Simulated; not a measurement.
The multiplicity was assumed; other spin states weren't computed. def2 core potentials replace the inner electrons of Mo. The geometry has D3d symmetry (within 0.05 Å) and had no frequency check at the DFT level, so a distortion to lower symmetry isn't ruled out.

Cartesian coordinates (Å):
```xyz
37

Cr     0.0000     0.0000    -0.0001
Mo     3.4341     0.0035     0.0044
Mo     1.7140     2.9759     0.0022
Mo    -1.7202     2.9723    -0.0044
Mo    -3.4342    -0.0035    -0.0043
Mo    -1.7140    -2.9758    -0.0022
Mo     1.7202    -2.9724     0.0043
O      1.4499     0.8398     1.0577
O      2.8456     1.6461    -0.8324
H      1.3916     0.8051     2.0285
O      4.4668     0.5700     1.2573
O      4.4697    -0.5617    -1.2467
O      0.0005     1.6764    -1.0566
O     -0.0049     3.2867     0.8349
H      0.0040     1.6093    -2.0274
O      2.7180     3.5893     1.2564
O      1.7428     4.1544    -1.2497
O     -1.4542     0.8378     1.0534
O     -2.8467     1.6397    -0.8410
H     -1.3966     0.8067     2.0243
O     -2.7297     3.5856     1.2453
O     -1.7461     4.1494    -1.2578
O     -1.4500    -0.8398    -1.0578
O     -2.8455    -1.6460     0.8325
H     -1.3916    -0.8055    -2.0285
O     -4.4697     0.5617     1.2468
O     -4.4670    -0.5701    -1.2571
O     -0.0005    -1.6764     1.0565
O      0.0049    -3.2867    -0.8350
H     -0.0042    -1.6092     2.0272
O     -1.7427    -4.1543     1.2498
O     -2.7181    -3.5893    -1.2563
O      1.4543    -0.8377    -1.0535
O      2.8466    -1.6398     0.8410
H      1.3971    -0.8062    -2.0244
O      1.7461    -4.1496     1.2576
O      2.7298    -3.5857    -1.2454
```
Charge -3, spin multiplicity 4.

Problem. Give the charge on the central atom (Mulliken), total energy and highest occupied spin orbital at the level PBE0-D3(BJ)/def2-SVP // PBE-D3(BJ)/def2-SVP.

Solution. 
```json
{
 "charge on the central atom (Mulliken)": "0.75 e",
 "total_energy": "-88720.73 eV",
 "highest_occupied_spin_orbital": "-0.05 eV"
}
```
